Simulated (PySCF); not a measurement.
C₂H₃O₂ (SMILES CO[C-]=O), charge -1, singlet, at a GFN2-xTB geometry (in this run its highest filled SCF level lies above zero, so its values depend strongly on the basis, on diffuse functions most of all); PBE0/6-31G, TDA run with PySCF.

A correct input:

PySCF was given this input:
```python
from pyscf import gto, scf, dft, tdscf

mol = gto.M(
    atom='''
C    -1.15412904   -0.13368505   -0.00475851
O    -0.72670803   -1.11946687    0.60148897
O     0.00963198    0.80173294   -0.46742437
C     1.28691312    0.41218812   -0.14832584
H     1.79443639    1.15884469    0.49102832
H     1.24026991   -0.54555805    0.40753573
H     1.90519756    0.25756633   -1.05257476
''',
    basis='6-31g',
    charge=-1,
    verbose=3,
)

mf = dft.RKS(mol)
mf.xc = 'pbe0'
mf.kernel()
td = mf.TDA()
td.nstates = 5
td.kernel()
td.analyze()
```

It converges to -228.08104 Eh.

Edit:
```diff
 ''',
-    basis='6-31g',
+    basis='sto-3g',
     charge=-1,
```

Q: Predict the outcome of the edited job.

A: A minimal basis was used for excited states. The run ends without an error and gives excitation energies of 4.89, 7.85, 7.88, 9.41, 10.68 eV, where the correct input gives 4.75, 6.26, 7.18, 7.42, 7.62 eV.

Edit:
```diff
 td.nstates = 5
+td.analyze()
 td.kernel()
-td.analyze()
```

Q: What does the program do after this edit?

A: td.analyze() was called ahead of td.kernel(). The run stops with an error: `TypeError: unsupported operand type(s) for *: 'NoneType' and 'float'`.

Edit:
```diff
 td = mf.TDA()
-td.nstates = 5
+td.nstate = 5
 td.kernel()
```

Q: Predict the outcome of the edited job.

A: td.nstate is no attribute, so the default of three states ran. The run ends without an error and gives excitation energies of 4.75, 6.26, 7.18 eV, where the correct input gives 4.75, 6.26, 7.18, 7.42, 7.62 eV.
